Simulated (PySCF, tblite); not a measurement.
Isomers of C4H5Cl3NO (doublet state), one GFN2-xTB conformer each. Single-point energies are computed at B3LYP/pcH-1 (PySCF, gas phase, no added dispersion term), electronic only. GFN2-xTB treats the open shell by occupation alone, and not every SCF solution was tested for stability.

```tsv
SMILES	GFN2-xTB relative energy (kJ/mol)
C[N]C(=O)CC(Cl)(Cl)Cl	14.9
[CH2]NC(=O)CC(Cl)(Cl)Cl	0.0
```

Conformers: `[CH3:1][N:2][C:3](=[O:4])[CH2:5][C:6]([Cl:7])([Cl:8])[Cl:9]` (doublet state) with C1–N2–C3–O4 179°, N2–C3–C5–C6 177°; `[CH2:1][NH:2][C:3](=[O:4])[CH2:5][C:6]([Cl:7])([Cl:8])[Cl:9]` (doublet state) with H–C1–N2–C3 180° and 0°, C1–N2–C3–O4 0°, N2–C3–C5–C6 180°.

Question: What does B3LYP/pcH-1 give for the same structures?

Answer: 
| SMILES | B3LYP/pcH-1 E (Eh) | B3LYP/pcH-1 (kJ/mol) | GFN2-xTB (kJ/mol) | point group |
| --- | --- | --- | --- | --- |
| [CH2]NC(=O)CC(Cl)(Cl)Cl | -1665.97796 | 0.0 | 0.0 | Cs |
| C[N]C(=O)CC(Cl)(Cl)Cl | -1665.93110 | 123.0 | 14.9 | near Cs |

Both levels put the same isomer lowest. As drawn, the lower has an N–H bond, which the higher lacks.

Question: What happens when harmonic zero-point energies from GFN2-xTB frequencies are added?

Answer: 
```json
{"SMILES": "[CH2]NC(=O)CC(Cl)(Cl)Cl", "ZPE (kJ/mol)": "222.4", "electronic (kJ/mol)": "0.0", "with ZPE (kJ/mol)": "0.0"}
{"SMILES": "C[N]C(=O)CC(Cl)(Cl)Cl", "ZPE (kJ/mol)": "222.1", "electronic (kJ/mol)": "123.0", "with ZPE (kJ/mol)": "122.8"}
```

The zero-point energies span 0.3 kJ/mol. The order is unchanged.

Wall-clock times with 14 atoms in the input: PySCF (2 runs), 2.2 to 3.4 min each. They ran on one thread of Arm Neoverse V2. Each time covers all that its run computed. The hosts were shared with other jobs, which can slow a run.
